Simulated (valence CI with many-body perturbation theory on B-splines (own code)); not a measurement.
Results of a calculation; reference values are marked as such.
# Lr81+: what the settings do

Level of theory: valence CI with perturbative core correlation (CI+MBPT): four valence electrons over a frozen Dirac-Fock core [Ar], a basis of 6 s, 6 p, 5 d, 5 f, 1 g functions for each j, with the one-electron correlation potential Σ1, the two-electron term Σ2, the three-electron term Σ3, Breit, model QED; selected CI, second order for the rest, scaled by the run's own slope (own B-spline code, finite nucleus).

No measured spectrum was set against this ion. As an estimate, large intervals hold to a few tenths of a per cent, small ones and those within an open d or f shell to about a per cent. Only levels of the ground parity were solved; by the run's estimate the other parity begins above the list, which can be wrong where configurations are misplaced.

The reference run has the lowest level (3d3/2^4) J=0 and an ionisation energy of 11476.5 eV. Its largest variational space holds 5012 state functions.

Levels are named by their leading jj configuration (3d3/2^4 stands for four electrons in 3d with j = 3/2), which in mixed levels can hold well under half, so a name can repeat and another be missing.

Changed runs:
A. Breit term on → off; QED terms on → off
B. selection threshold (hartree) 2e-08 → 1e-06
C. three-electron term on → off
D. Davidson iteration limit 60 → 3 (bad on purpose)

Excitation energies of the reference run in cm⁻¹, and shifts in cm⁻¹:

```json
{"Level": "(3d3/2^3 3d5/2) J=1", "Reference": "2657450", "A": "+44623", "B": "+5.6", "C": "-1217", "D": "0"}
{"Level": "(3d3/2^3 3d5/2) J=4", "Reference": "2778470", "A": "+86881", "B": "+86", "C": "+29", "D": "0"}
{"Level": "(3d3/2^3 3d5/2) J=2", "Reference": "2852660", "A": "+62665", "B": "+64", "C": "-1483", "D": "0"}
{"Level": "(3d3/2^3 3d5/2) J=3", "Reference": "2886470", "A": "+65392", "B": "+84", "C": "-612", "D": "0"}
{"Level": "Ionisation energy (eV)", "Reference": "11476.5", "A": "+16.5", "B": "-0.0004", "C": "-0.19", "D": "0"}
```

Run D: The Davidson iterations stopped at their limit.

Run times: 5 timed runs behind this (1 unconverged or failed) lasted 22 to 24 s of wall time each (median 22 s), on one thread of Intel Xeon Platinum 8259CL (Skylake/Cascade Lake). The hosts were shared with other jobs, which can slow a run.
